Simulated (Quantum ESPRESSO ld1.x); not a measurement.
Input file for ld1.x (Quantum ESPRESSO 7.5):

```
 &input
    atom='Cf',
    iswitch=1,
    rel=1,
    dft='REVPBE',
    config='[Rn] 5f10 7s0 6d0',
    verbosity='high',
    prefix='ld1',
    max_out_wfc=37,
    file_charge='ld1.rho',
 /
```

Command: `OMP_NUM_THREADS=1 ld1.x < ld1.in > ld1.out`

Output:

```
     Program LD1 v.7.5 starts

     --------------------------- All-electron run ----------------------------

     scalar relativistic calculation

     atomic number is 98.00
     dft =REVPBE   lsd =0 sic =0 latt =0  beta=0.20 tr2=1.0E-14
     Exchange-correlation= REVPBE
                           (   1   4   4   4   0   0   0)
     mesh =2149 r(mesh) =  99.38811 a.u. xmin = -8.00 dx = 0.00800
     1 Ry =  13.60569312 eV, c = 137.03599908

     n l     nl                  e(Ry)          e(Ha)          e(eV)
     1 0     1S 1( 2.00)   -9985.040695624   -4992.520347812-135853.3995253
     2 0     2S 1( 2.00)   -1914.351738973    -957.175869486 -26046.0822899
     2 1     2P 1( 6.00)   -1549.330607902    -774.665303951 -21079.7167972
     3 0     3S 1( 2.00)    -493.664310697    -246.832155348  -6716.6451171
     3 1     3P 1( 6.00)    -393.943594244    -196.971797122  -5359.8756511
     4 0     4S 1( 2.00)    -131.040308418     -65.520154209  -1782.8942231
     4 1     4P 1( 6.00)     -98.596594564     -49.298297282  -1341.4750086
     3 2     3D 1(10.00)    -316.488000287    -158.244000143  -4306.0386090
     5 0     5S 1( 2.00)     -30.618598685     -15.309299342   -416.5872576
     5 1     5P 1( 6.00)     -20.310329492     -10.155164746   -276.3361103
     4 2     4D 1(10.00)     -69.102538203     -34.551269102   -940.1879288
     6 0     6S 1( 2.00)      -5.189955341      -2.594977671    -70.6129397
     5 2     5D 1(10.00)     -10.334938477      -5.167469239   -140.6140014
     4 3     4F 1(14.00)     -38.895880468     -19.447940234   -529.2054134
     6 1     6P 1( 6.00)      -2.821232934      -1.410616467    -38.3848295
     5 3     5F 1(10.00)      -1.342326436      -0.671163218    -18.2632816
     7 0     7S 1( 0.00)      -1.125856102      -0.562928051    -15.3180526
     6 2     6D 1( 0.00)      -0.957516652      -0.478758326    -13.0276777

     final scf error:  6.5E-15 reached in  40 iterations

     Etot =  -65891.393117 Ry,  -32945.696559 Ha, -896498.074198 eV

     Ekin =   80040.590001 Ry,   40020.295000 Ha, 1089007.704936 eV
     Encl = -169061.870133 Ry,  -84530.935067 Ha,-2300203.923832 eV
     Eh   =   24191.149435 Ry,   12095.574717 Ha,  329137.355498 eV
     Exc  =   -1061.262419 Ry,    -530.631210 Ha,  -14439.210800 eV

     normalization and overlap integrals

     s(1S/1S) =  1.000000  <r> =   0.0124  <r2> =    0.0002  r(max) =   0.0072
     s(1S/2S) = -0.063830
     s(1S/3S) = -0.027735
     s(1S/4S) = -0.014207
     s(1S/5S) = -0.007334
     s(1S/6S) = -0.003260
     s(1S/7S) = -0.001156
     s(2S/2S) =  1.000000  <r> =   0.0519  <r2> =    0.0032  r(max) =   0.0438
     s(2S/3S) = -0.018522
     s(2S/4S) = -0.009011
     s(2S/5S) = -0.004593
     s(2S/6S) = -0.002035
     s(2S/7S) = -0.000721
     s(2P/2P) =  1.000000  <r> =   0.0494  <r2> =    0.0030  r(max) =   0.0382
     s(2P/3P) = -0.013626
     s(2P/4P) = -0.006342
     s(2P/5P) = -0.003102
     s(2P/6P) = -0.001189
     s(3S/3S) =  1.000000  <r> =   0.1341  <r2> =    0.0206  r(max) =   0.1238
     s(3S/4S) = -0.006745
     s(3S/5S) = -0.003295
     s(3S/6S) = -0.001446
     s(3S/7S) = -0.000512
     s(3P/3P) =  1.000000  <r> =   0.1401  <r2> =    0.0228  r(max) =   0.1289
     s(3P/4P) = -0.005449
     s(3P/5P) = -0.002554
     s(3P/6P) = -0.000970
     s(4S/4S) =  1.000000  <r> =   0.2886  <r2> =    0.0939  r(max) =   0.2756
     s(4S/5S) = -0.002448
     s(4S/6S) = -0.001044
     s(4S/7S) = -0.000368
     s(4P/4P) =  1.000000  <r> =   0.3140  <r2> =    0.1119  r(max) =   0.2985
     s(4P/5P) = -0.001948
     s(4P/6P) = -0.000721
     s(3D/3D) =  1.000000  <r> =   0.1278  <r2> =    0.0191  r(max) =   0.1055
     s(3D/4D) = -0.004002
     s(3D/5D) = -0.001675
     s(3D/6D) = -0.000403
     s(5S/5S) =  1.000000  <r> =   0.5888  <r2> =    0.3874  r(max) =   0.5616
     s(5S/6S) = -0.000715
     s(5S/7S) = -0.000249
     s(5P/5P) =  1.000000  <r> =   0.6672  <r2> =    0.4995  r(max) =   0.6282
     s(5P/6P) = -0.000486
     s(4D/4D) =  1.000000  <r> =   0.3247  <r2> =    0.1211  r(max) =   0.3009
     s(4D/5D) = -0.001436
     s(4D/6D) = -0.000339
     s(6S/6S) =  1.000000  <r> =   1.3010  <r2> =    1.8922  r(max) =   1.1818
     s(6S/7S) = -0.000137
     s(5D/5D) =  1.000000  <r> =   0.7734  <r2> =    0.6793  r(max) =   0.7026
     s(5D/6D) = -0.000222
     s(4F/4F) =  1.000000  <r> =   0.3156  <r2> =    0.1158  r(max) =   0.2585
     s(4F/5F) = -0.000741
     s(6P/6P) =  1.000000  <r> =   1.6441  <r2> =    3.0455  r(max) =   1.4434
     s(5F/5F) =  1.000000  <r> =   1.1809  <r2> =    1.7292  r(max) =   0.8720
     s(7S/7S) =  1.000000  <r> =   3.3311  <r2> =   12.3597  r(max) =   2.9893
     s(6D/6D) =  1.000000  <r> =   2.7062  <r2> =    8.4898  r(max) =   2.1534

     ------------------------ End of All-electron run ------------------------
```

Run on one thread of a shared host, so times are rough (Intel(R) Xeon(R) Processor @ 2.60GHz): 0.96 s of CPU time, 0.99 s wall, 40 iterations on 2149 mesh points.
